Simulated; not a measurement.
Reaction (ligand exchange at the Al–C bond): `[OH][AlH][CH2][SeH]` + NH₃ → `[NH2][AlH][OH]` + `C[SeH]`

Program: an electronic-structure code. Geometries: PBE0-D4/def2-TZVP. ΔE: electronic, gas phase. CCSD(T)/CBS adds triple-zeta CCSD(T) − MP2 to the extrapolated MP2 energy (def2 sets, frozen cores). This one scheme is used for every species. Functionals use def2-TZVPP. For Se outer-core shells are correlated without core-valence functions, which leaves a few kJ/mol of doubt a bond. Scalar relativity is left out up to krypton. Each species was taken in one conformer, which may not be the lowest. Close contacts that the SMILES don't draw, and that count in the energies: Se···Al 2.72 Å in `[OH][AlH][CH2][SeH]`.

```json
{"level": "LDA (SPW92)", "ΔE (kJ/mol)": "-69.5"}
{"level": "r2SCAN-D4", "ΔE (kJ/mol)": "-75.1"}
{"level": "r2SCANh-D4", "ΔE (kJ/mol)": "-75.8"}
{"level": "PBE-QIDH", "ΔE (kJ/mol)": "-77.2"}
{"level": "r2SCANh", "ΔE (kJ/mol)": "-76.9"}
{"level": "BHLYP", "ΔE (kJ/mol)": "-93.2"}
{"level": "HF/def2-TZVPP", "ΔE (kJ/mol)": "-101.5"}
{"level": "CCSD/CBS(def2)", "ΔE (kJ/mol)": "-81.5"}
```

Q: What does CCSD(T)/CBS give? (An estimate is asked.)

A: The calculation gave: -76.9 kJ/mol. The listed levels differ from it by 7.4, 1.8, 1.1, -0.3, 0.0, -16.3, -24.6, -4.6 kJ/mol.

Largest T1 diagnostic among the species: 0.011.

From PBE to PBE0 (25 % exact exchange), in def2-TZVPP and without D4, ΔE moves by −3.4 kJ/mol. In def2-TZVPP, CCSD(T) changes the Hartree–Fock value by +23.3 kJ/mol (the triples alone add +4.6 kJ/mol) and MP2 changes it by +22.6 kJ/mol.

CCSD(T)/CBS has its own doubt, a few kJ/mol and more with outer-core shells, so smaller differences from it don't rank the levels.

Wall-clock times of runs on species here (4 to 9 atoms): PBE0-D4/def2-TZVPP single point (4 runs), 0.46 to 2.5 s each; r2SCANh-D4/def2-TZVPP single point (4 runs), 1.2 to 5.5 s each; PBE0-D4/def2-TZVP relaxation (4 runs), 2.4 to 23 s each; PBE0-D4/def2-TZVP vibrational analysis (4 runs), 7.5 s to 2 min each. They ran on 2 to 4 threads of AMD EPYC 7R13 or Arm Neoverse V1 (where recorded). Some hosts were shared, and the program was a development build.
